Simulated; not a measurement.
Q: Coulomb parameter of the 4d shell of the cadmium ion Cd3+ in the model configuration [Kr] 4d8 5s1, as a second difference U = [E(n + 0.5) + E(n - 0.5) - 2 E(n)] / (0.5)^2 with all orbitals relaxed. "Bare": the charge of the atom changes with n. "Screened": the 5s shell takes up the change at fixed total charge, which measures U(4d,4d) + U(5s,5s) - 2 U(4d,5s). Calculated with a radial shooting solver on a logarithmic mesh with Libxc functionals: scalar-relativistic Kohn-Sham, BLYP, spin-unpolarised, spherical densities, point nucleus. Estimate both.

A: U(bare) = 16.381 eV, U(screened by 5s) = 2.810 eV, against the Slater integral F0(4d,4d) = 21.064 eV with frozen orbitals.

Run times: 5 timed runs behind this needed 0.16 to 0.17 s of wall time each (median 0.17 s), on one thread (processor not recorded).
